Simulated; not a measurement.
Reading a saddle point

A first-order saddle point of SnSiH$_{8}$O, closed shell, PBE0-D4/def2-TZVP, with one imaginary mode of 891i cm⁻¹:

Sn1  (-0.787, -1.213, -0.535)
O2  (1.321, -1.128, -0.187)
H3  (-0.720, -2.921, -0.662)
H4  (-1.811, -0.798, 0.757)
H5  (-1.091, -0.502, -2.041)
H6  (1.121, -0.047, 0.131)
Si7  (0.202, 1.658, 0.412)
H8  (1.697, -1.687, 0.508)
H9  (1.205, 2.697, 0.017)
H10  (-1.070, 2.070, -0.271)
H11  (-0.066, 1.871, 1.871)
(Å)

Basis: def2-TZVPP and def2-QZVPP; cores frozen in the correlated methods. Filled d shells of the heavier atoms are correlated. Core potentials replace the inner electrons of the atoms past krypton. The def2 sets are not built for correlating such inner shells, so the correlated values are less sure here. Extrapolation: Hartree–Fock as exp(−7.88 √X), correlation as X^−2.97.

Q: Which contacts change along the imaginary mode, and what lies on either side? (A judgement: the text doesn't fix the answer.)

A: By the calculation: The step is SnH₄O ([OH][SnH3]) + SiH₄ → SnSiH₆ ([SiH3][SnH3]) + H₂O, with the molecules in contact on both sides. Shortening one way: Sn1–Si7, O2–H6; lengthening the same way: Sn1–O2, H6–Si7.
```tsv
pair	one side (Å)	saddle (Å)	other side (Å)
Sn1–Si7	4.14	3.18	2.56
O2–H6	3.11	1.14	0.96
Sn1–O2	1.97	2.14	3.20
H6–Si7	1.49	1.96	3.45
```

Q: Which side is lower, and how far does the saddle lie above each? (To be estimated.)

A: Computed: The side with Sn1–Si7, O2–H6 short is lower by 21.7 kJ/mol; the saddle lies 191.2 kJ/mol above it and 169.4 kJ/mol above the other (CCSD(T) at an estimated basis limit (MP2 extrapolated from triple and quadruple zeta, plus CCSD(T) − MP2 in triple zeta); electronic energies).

T1 diagnostic: at most 0.015.

Labels in which every atom is bracketed show which atoms are joined, not bond orders.

For scale, one of the runs: CCSD(T)/def2-TZVPP, 235 basis functions, launched by `dft run in.yaml --threads 4 --pin off --events-out ev --progress --plain --max-ram 9574MiB`. Hardware: 4 CPU threads of an AMD EPYC 7R43, shared host. Wall time 2 min; peak host memory 4.5 GiB.
